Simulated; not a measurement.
A set of 12 reactions (group exchange), with CCSD(T)/CBS values in kJ/mol:

| reaction | ΔE |
| --- | --- |
| `SB1CO1` + `C/N=C\[Se]C` → `C[Se]B1CO1` + `C/N=C/S` | 15.5 |
| `C/N=[CH]\[GeH3]` + `[SiH3]C=S` → `[SiH3][C](=S)[GeH3]` + `C=NC` | -14.0 |
| `C[SiH](N)[TeH]` + `CCC` → `CC(C)[TeH]` + `C[SiH2]N` | 98.6 |
| `CC[SiH]([SiH3])Cl` + `C=N/C(O)=C/F` → `C=N[SiH]([SiH3])Cl` + `CC/C(O)=C/F` | -71.8 |
| `[SiH3]/N=[CH]\[SnH3]` + `FCCCl` → `FCC([SiH3])Cl` + `N=[CH][SnH3]` | 46.3 |
| `[Cl][Al]([Cl])[GeH3]` + `C=CF` → `F/C=[CH]/[GeH3]` + `[Cl][AlH][Cl]` | 40.6 |
| `C#[C][GeH2][CH2]Cl` + `[SiH3]Cl` → `ClC[SiH2]Cl` + `C#[C][GeH3]` | -16.3 |
| `BO[SiH2]C#C` + `[GaH3]` → `C#C[SiH2][GaH2]` + `BO` | 67.1 |
| `CC(F)[SiH3]` + `[GeH3][SiH2][GeH2][GeH3]` → `[SiH3][GeH2][GeH2][SiH2][GeH3]` + `CCF` | -51.9 |
| `ClB1CC1` + CH₄ → `CB1CC1` + HCl | 81.7 |
| `CC(C)[NH][AlH][Cl]` + `C#N` → `N#[C][AlH][Cl]` + `CC(C)N` | 32.9 |
| `[SiH3][GeH2][SiH2][SiH2][GeH3]` + `[SiH3][SiH2][SiH3]` → `[SiH3][SiH2][SiH2][SiH2][GeH3]` + `[SiH3][GeH2][SiH3]` | 0.4 |

Program: an electronic-structure code. Geometries: PBE0-D4/def2-TZVP. ΔE: electronic, gas phase. CCSD(T)/CBS adds triple-zeta CCSD(T) − MP2 to the extrapolated MP2 energy (def2 sets, frozen cores). This one scheme is used for every species. Double bonds are as drawn, so ΔE can hold a change between cis and trans. DFT in def2-TZVPP. B3LYP here is the variant with VWN-RPA as its local correlation; programs differ in this. Elements past krypton have def2 core potentials. For Ga, Ge, Se, Sn, Te outer-core shells are correlated without core-valence functions, which leaves a few kJ/mol of doubt a bond. Scalar relativity is left out up to krypton. One conformer a species, not always the lowest.

Task: Give the mean, mean absolute and largest difference (level minus CCSD(T)/CBS, kJ/mol) for: PBE-D4, PBE0-D4, B3LYP-D4, ωB97X-V, B2PLYP, PBE, PBE0, B3LYP, SCS-MP2/def2-TZVPP, CCSD(T)/def2-TZVPP, HF/def2-QZVPP, MP2/def2-QZVPP, SCS-MP2/def2-QZVPP, MP2/CBS(def2). (Estimate.)

Result: the program gave:
```json
{"level": "PBE-D4", "mean": "1.0", "mean absolute": "6.4", "largest": "-24.1"}
{"level": "PBE0-D4", "mean": "0.6", "mean absolute": "5.0", "largest": "-15.8"}
{"level": "B3LYP-D4", "mean": "2.1", "mean absolute": "2.6", "largest": "5.3"}
{"level": "ωB97X-V", "mean": "0.6", "mean absolute": "2.2", "largest": "4.7"}
{"level": "B2PLYP", "mean": "1.7", "mean absolute": "2.1", "largest": "4.8"}
{"level": "PBE", "mean": "1.1", "mean absolute": "6.5", "largest": "-24.0"}
{"level": "PBE0", "mean": "0.6", "mean absolute": "5.2", "largest": "-15.5"}
{"level": "B3LYP", "mean": "2.1", "mean absolute": "3.6", "largest": "6.8"}
{"level": "SCS-MP2/def2-TZVPP", "mean": "0.4", "mean absolute": "3.6", "largest": "10.4"}
{"level": "CCSD(T)/def2-TZVPP", "mean": "0.1", "mean absolute": "1.2", "largest": "-2.8"}
{"level": "HF/def2-QZVPP", "mean": "1.9", "mean absolute": "8.8", "largest": "30.4"}
{"level": "MP2/def2-QZVPP", "mean": "0.4", "mean absolute": "2.6", "largest": "6.5"}
{"level": "SCS-MP2/def2-QZVPP", "mean": "0.4", "mean absolute": "3.5", "largest": "11.5"}
{"level": "MP2/CBS(def2)", "mean": "0.3", "mean absolute": "2.5", "largest": "5.3"}
```

The largest T1 diagnostic in the set is 0.015, for `[SiH3]C=S` (customary mark 0.02).

CCSD(T)/CBS is a level of theory with its own doubt, and the functionals carry their triple-zeta basis error, so these figures describe this set and don't rank the functionals.

Wall-clock times of runs on species here (2 to 17 atoms): PBE-D4/def2-TZVPP single point (48 runs), 0.25 to 23 s each on 2 to 4 threads, plus one NVIDIA H100 GPU for 6 of the runs; B3LYP-D4/def2-TZVPP single point (48 runs), 0.25 to 11 s each on 2 to 4 threads, plus one NVIDIA H100 GPU for 6 of the runs; wB97X-V/def2-TZVPP single point (48 runs), 0.6 to 28 s each on 2 to 4 threads, plus one NVIDIA H100 GPU for 6 of the runs; MP2/def2-QZVPP single point (39 runs), 5.5 to 42 s each on 2 to 4 threads, plus one NVIDIA H100 GPU for 6 of the runs; PBE0-D4/def2-TZVP relaxation (48 runs), 0.65 s to 1.7 min each on 2 to 4 threads, plus one NVIDIA H100 GPU for 6 of the runs; PBE0-D4/def2-TZVP vibrational analysis (31 runs), 1.5 s to 5.2 min each on 2 to 4 threads, plus one NVIDIA H100 GPU for one of the runs. They ran on various AMD EPYC, Arm Neoverse and Intel Xeon processors (where recorded). Some hosts and some GPUs were shared, and the program was a development build.
